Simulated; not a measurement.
Mulliken charges of CH5AsO2Si (`O[SiH]1CO[AsH]1`) from PBE/def2-TZVPP (PBE0-D4/def2-TZVP geometry).

| atom | x (Å) | y (Å) | z (Å) | charge (e) |
| --- | --- | --- | --- | --- |
| O1 | -1.712 | 0.370 | 1.184 | -0.341 |
| Si2 | -0.160 | 0.380 | 0.638 | 0.315 |
| C3 | 0.219 | -1.126 | -0.443 | -0.040 |
| O4 | 0.182 | -0.521 | -1.743 | -0.342 |
| As5 | 0.274 | 1.292 | -1.518 | 0.181 |
| H6 | -1.955 | 0.984 | 1.877 | 0.189 |
| H7 | 0.756 | 0.705 | 1.770 | -0.089 |
| H8 | -0.503 | -1.948 | -0.396 | 0.081 |
| H9 | 1.216 | -1.540 | -0.240 | 0.078 |
| H10 | 1.765 | 1.352 | -1.125 | -0.032 |

Problem. By hand: the dipole of these point charges (1 e Å = 4.8032 D).

Solution. Σ q r = (0.073, 0.253, 0.319) e Å, of length 0.414 e Å = 1.99 D.

Problem. How does the dipole of the full density compare? (An estimate is asked.)

Solution. Computed: (0.002, 0.216, 0.555) e Å, 2.86 D; the point charges give 0.70 times that, at 20° from its direction.

Point charges leave out the atoms' own dipoles, such as those of lone pairs, and Mulliken's split depends on the basis, so the two needn't agree.

Wall times of runs on this molecule (10 atoms): PBE0-D4/def2-TZVPP single point, 3.2 s; PBE0-D4/def2-TZVP relaxation, 35 s; PBE0-D4/def2-TZVP vibrational analysis, 2.5 min. They ran on 4 threads of Arm Neoverse V2. The hosts were shared, so the times are rough. The program was a development build.
